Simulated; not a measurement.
Reactions of CH5GaS, SMILES `C[S][GaH2]`.

Program: an electronic-structure code. Geometries: PBE0-D4/def2-TZVP. ΔE: electronic, gas phase. CCSD(T)/CBS is the MP2 limit (def2-TZVPP, def2-QZVPP) plus CCSD(T) − MP2 in def2-TZVPP, frozen cores. This one scheme is used for every species. DFT in def2-TZVPP. def2 core potentials past Kr. For Ga, Se, Sn outer-core shells are correlated without core-valence functions, which leaves a few kJ/mol of doubt a bond. Scalar relativity is left out up to krypton. One conformer a species, not always the lowest. Close contacts that the SMILES don't draw, and that count in the energies: Ga···O 2.10 Å in `[CH3][Al]([OH])[Se][GaH2]`.

```json
{"reaction": "`C[S][GaH2]` + `[SiH3]CS` → `[SiH3]C[S][GaH2]` + CH₃SH", "CCSD(T)/CBS(def2) (kJ/mol)": "?"}
{"reaction": "`C[S][GaH2]` + `O[SiH](S)Cl` → `S[SiH](Cl)[O][GaH2]` + CH₃SH", "CCSD(T)/CBS(def2) (kJ/mol)": "7"}
{"reaction": "`C[S][GaH2]` + `BS` → `BSC` + `[SH][GaH2]`", "CCSD(T)/CBS(def2) (kJ/mol)": "?"}
{"reaction": "`C[S][GaH2]` + `[OH][Sn]([OH])([Cl])[Cl]` → `C[O][Sn]([OH])([Cl])[Cl]` + `[SH][GaH2]`", "CCSD(T)/CBS(def2) (kJ/mol)": "39"}
{"reaction": "`C[S][GaH2]` + `N#[C][AlH][Cl]` → `C[S][GaH][Cl]` + `N#[C][AlH2]`", "CCSD(T)/CBS(def2) (kJ/mol)": "37"}
{"reaction": "`C[S][GaH2]` + SiH₄ → `[SiH3][GaH2]` + CH₃SH", "CCSD(T)/CBS(def2) (kJ/mol)": "?"}
{"reaction": "`C[S][GaH2]` + NH₃ → `[NH2][GaH2]` + CH₃SH", "CCSD(T)/CBS(def2) (kJ/mol)": "46"}
{"reaction": "`C[S][GaH2]` + `[CH3][Al]([OH])[SeH]` → `[CH3][Al]([OH])[Se][GaH2]` + CH₃SH", "CCSD(T)/CBS(def2) (kJ/mol)": "-54"}
{"reaction": "`C[S][GaH2]` + `N[Si]S` → `[NH2][GaH2]` + `CS[Si]S`", "CCSD(T)/CBS(def2) (kJ/mol)": "44"}
{"reaction": "`C[S][GaH2]` + `CCN` → `CC[NH][GaH2]` + CH₃SH", "CCSD(T)/CBS(def2) (kJ/mol)": "40"}
```

Question: Fill in the missing values. (An estimate is asked.)

Answer: Computed: `C[S][GaH2]` + `[SiH3]CS` → `[SiH3]C[S][GaH2]` + CH₃SH: -2.5 kJ/mol; `C[S][GaH2]` + `BS` → `BSC` + `[SH][GaH2]`: -11.8 kJ/mol; `C[S][GaH2]` + SiH₄ → `[SiH3][GaH2]` + CH₃SH: +88.0 kJ/mol.

Largest T1 diagnostic: 0.015, for `BS`.

Wall-clock times of runs on species here (4 to 12 atoms): PBE0-D4/def2-TZVPP single point (24 runs), 0.35 to 7 s each on 2 to 4 threads, plus one NVIDIA H100 GPU for 2 of the runs; PBE0-D4/def2-TZVP vibrational analysis (20 runs), 7.5 s to 5.7 min each on 2 to 4 threads, plus one NVIDIA H100 GPU for one of the runs. They ran on various AMD EPYC, Arm Neoverse and Intel Xeon processors (where recorded). Some hosts and some GPUs were shared, so the times are rough. The program was a development build.
